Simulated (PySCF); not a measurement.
## Correlation energy of Po (polonium, neutral)

Starting occupation: [Xe] 4f14 5d10 6s2 6p4, 6p1/2 with m_j = -1/2, +1/2, 6p3/2 with m_j = +1/2, +3/2. Calculation: PySCF 2.14, in x2c-SVPall-2c with one added diffuse shell each of s, p type (8s12p7d2f, 93 functions); X2C-1e with screened-nucleus spin-orbit coupling, Gaussian nucleus. Frozen: [Kr] 4d10 4f14; 24 electrons correlated; the 22 highest virtual spinors left out.

MP2 pair energies summed by pair of shells (mhartree):

```
       pair  energy  share (%)
5d3/2-5d5/2  -91.52       23.2
5d5/2-5d5/2  -67.70       17.2
5d3/2-5d3/2  -29.85        7.6
5d5/2-6s1/2  -28.47        7.2
5d3/2-6s1/2  -18.74        4.7
6p1/2-6p3/2  -14.58        3.7
5d5/2-6p1/2  -14.40        3.7
5d5/2-6p3/2  -13.57        3.4
6p3/2-6s1/2  -12.88        3.3
5d5/2-5p3/2  -11.16        2.8
5d3/2-6p1/2   -9.36        2.4
6p1/2-6s1/2   -9.13        2.3
5p3/2-5p3/2   -8.38        2.1
5d3/2-6p3/2   -8.19        2.1
5d3/2-5p3/2   -7.21        1.8
5p1/2-5p3/2   -6.92        1.8
6p1/2-6p1/2   -5.95        1.5
6s1/2-6s1/2   -4.82        1.2
5d5/2-5p1/2   -4.44        1.1
6p3/2-6p3/2   -4.27        1.1
5d5/2-5s1/2   -3.83        1.0
5d3/2-5p1/2   -2.94        0.7
5p3/2-6s1/2   -2.52        0.6
5d3/2-5s1/2   -2.42        0.6
5p3/2-6p1/2   -2.38        0.6
5p3/2-5s1/2   -1.79        0.5
5p1/2-5p1/2   -1.59        0.4
5p3/2-6p3/2   -1.29        0.3
5s1/2-5s1/2   -0.94        0.2
5p1/2-5s1/2   -0.80        0.2
```

Total MP2 correlation energy: -394.48 mhartree.

This basis was not built for core-valence correlation, so the inner-shell part is incomplete.

The PySCF run behind this needed 0.77 s of wall time on one thread of Intel Xeon Platinum 8488C. The host was shared with other jobs. Work shared with other runs, such as the integrals, isn't counted.
